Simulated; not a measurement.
The numbers below are computed, except where a source is named.
Isoelectronic series with 46 electrons, all held in the configuration [Kr] 4d10, which need not be the ground one along the series. Level of theory: scalar-relativistic Kohn-Sham, PBEsol, spin-polarised, spherical densities, point nucleus (a radial shooting solver on a logarithmic mesh with Libxc functionals). Total energies (hartree) and orbital eigenvalues (eV) (* marks an orbital that is empty in some or all of the ions):

ion    E (hartree)        5s*        4f*         4d         4p         4s         3d
Th44+  -25218.6242  -1664.069  -2072.310  -2378.852  -2702.527  -3035.012  -5296.403
Am49+  -28764.3571  -2026.753  -2527.225  -2868.695  -3244.449  -3664.609  -6247.111
Fm54+  -32635.8594  -2432.335  -3025.053  -3403.730  -3838.757  -4370.840  -7277.186
Db59+  -36869.9629  -2884.964  -3565.799  -3984.321  -4486.922  -5163.006  -8387.097
Ds64+  -41517.2174  -3390.280  -4149.476  -4610.848  -5190.554  -6053.897  -9577.281
Mc69+  -46650.9869  -3956.321  -4776.094  -5283.690  -5951.377  -7062.006  -10848.07

Run times: 6 timed runs behind this took 0.19 to 0.2 s of wall time each (median 0.19 s), on one thread (processor not recorded).
